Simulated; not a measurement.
Initial-state core-level shifts of the californium ion Cf2+ when its valence configuration changes from [Rn] 5f10. All-electron calculation, Dirac Kohn-Sham, LDA (Slater exchange, Perdew-Wang correlation), spin-unpolarised, spherical densities, point nucleus; open shells fill j = l - 1/2 first. Program: a radial shooting solver on a logarithmic mesh with Libxc functionals. Shifts are changes of the shell-averaged eigenvalues in eV (positive: less bound).

valence           2p       4p       4f       5p
5f9 7s1       -6.723   -7.015   -7.046   -6.882
5f8 7s2      -14.188  -14.797  -14.866  -14.425
5f9 6d1       -4.897   -5.231   -5.264   -5.083
5f7 6d1 7s2  -20.013  -21.023  -21.138  -20.306
5f7 6d3      -15.771  -16.886  -17.004  -16.180
5f9 7p1       -7.737   -8.031   -8.061   -7.898
5f8 7s1 7p1  -15.175  -15.789  -15.857  -15.413
5f6 6d3 7s1  -23.822  -25.323  -25.491  -24.180
5f7 6d2 7s1  -17.839  -18.907  -19.023  -18.198

Time and hardware: 10 timed runs behind this needed 0.2 to 0.23 s of wall time each (median 0.22 s), on one thread of Arm Neoverse V2. The hosts were shared, so the times are rough.
